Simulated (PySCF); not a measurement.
# Heavy-atom effects in SMILES C[NH][InH2], CH6InN

Geometry (Å), atoms numbered from 1 in this order:
```xyz
9

C    -1.285    0.306    0.252
N    -0.172   -0.563   -0.023
In    1.791   -0.091   -0.187
H    -2.037    0.319   -0.562
H    -0.939    1.344    0.376
H    -1.824    0.039    1.182
H    -0.450   -1.530   -0.157
H     2.828   -1.419   -0.530
H     2.144    1.578    0.045
```

Method: GIAO shieldings at PBE0/pcJ-1 (dyall-v2z on In), isolated molecule, finite nuclei, PBE0-D3(BJ)/def2-SVP geometry; PySCF 2.14.0.

Equivalent atoms are averaged.

Isotropic shieldings, without relativity:
```json
{"atoms": "In3", "σ (ppm)": "2774"}
{"atoms": "N2", "σ (ppm)": "169.1"}
{"atoms": "C1", "σ (ppm)": "144.0"}
{"atoms": "H4/H5/H6", "σ (ppm)": "28.10"}
{"atoms": "H7", "σ (ppm)": "28.73"}
{"atoms": "H8/H9", "σ (ppm)": "26.35"}
```

**Question.** Give the shieldings of the two-component calculation and the changes.

**Answer.** 
```tsv
atoms	place against the nearest atom past Zn	scalar change	spin change	σ, full (ppm)
In3	itself	-37	+811	3548
N2	bonded	-7.1	-5.8	156.3
C1	2 bonds away	-0.3	+0.6	144.3
H4/H5/H6	3 bonds away	-0.03	-0.13	27.94
H7	2 bonds away	-0.25	-0.35	28.13
H8/H9	bonded	-0.58	-3.74	22.04
```

Scalar change: spin-free X2C less non-relativistic. Spin change: spin–orbit X2C less spin-free X2C; at a heavy nucleus it also holds the spin-dependent field terms, which shield all compounds of the element alike (a few ppm at F already). Among H and C the largest spin change is at H8/H9 (bonded): deshielded by 3.74 ppm, so its chemical shift rises against a spin-free estimate.

**Question.** How much does spin–orbit coupling lower the total energy, and what happens to the HOMO–LUMO gap?

**Answer.** With screened-nuclear spin–orbit coupling the energy falls by 19.9 eV, nearly all of it in the cores of the heavy atoms; the gap stays at 5.19 eV.

Run times: 3 timed runs behind this (PBE0/pcJ-1 In:dyall-v2z NMR shielding; inputs of 9 atoms) took 34 to 89 s of wall time each, on one thread of Intel Xeon Platinum 8488C. The hosts were shared, so the times are rough.
